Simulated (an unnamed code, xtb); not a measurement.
One start relaxed at several levels (xtb for GFN2-xTB, else the unnamed code in def2-TZVP; the unnamed code runs restricted): Be(Et)2, ligands placed rigidly round Be1: bent 120.

```xyz
15

Be    -0.2896    -0.6154    -0.6454
C     -0.1007     1.0589    -1.0621
C      1.1876     1.3696    -1.8496
H     -0.0957     1.7295    -0.1954
H     -0.9283     1.4445    -1.6694
H      1.2194     0.8171    -2.7862
H      2.0730     1.1023    -1.2762
H      1.2519     2.4332    -2.0868
C      0.0581    -1.1531     0.9689
C     -1.1884    -1.3649     1.8517
H      0.7092    -0.4664     1.5225
H      0.6135    -2.0979     0.9961
H     -1.8506    -2.1138     1.4227
H     -1.7544    -0.4420     1.9591
H     -0.9050    -1.7016     2.8502
```
Charge 0, spin multiplicity 1.

Bonds are judged by distance (1.2 times the sum of covalent radii, 1.32 for bridging hydrogen, 1.5 where pieces are held stiffly; atoms across a flat four-ring of two O, N, S or halogen bridges, and doubly bridged s-block atoms, are not joined).

```
level                                                      first stationary point  lowering from it (kcal/mol)     final structure  point group  Be–C bonds (Å)  C–C bonds (Å)   C–H bonds (Å)  lowest mode (cm⁻¹)  rough cost (core-s, shared machine)
----------  ---------------------------------------------------------------------  ---------------------------  ------------------  -----------  --------------  -------------  --------------  ------------------  -----------------------------------
GFN2-xTB    very flat minimum (lowest mode 10 cm⁻¹; its symmetry is not resolved)                          0.0  same bonds, linear           C2           1.735          1.541  1.088 to 1.096                  10                                    -
PBE-D3(BJ)   very flat minimum (lowest mode 7 cm⁻¹; its symmetry is not resolved)                          0.0  same bonds, linear           C2           1.693          1.544  1.101 to 1.107                   7                                  400
```
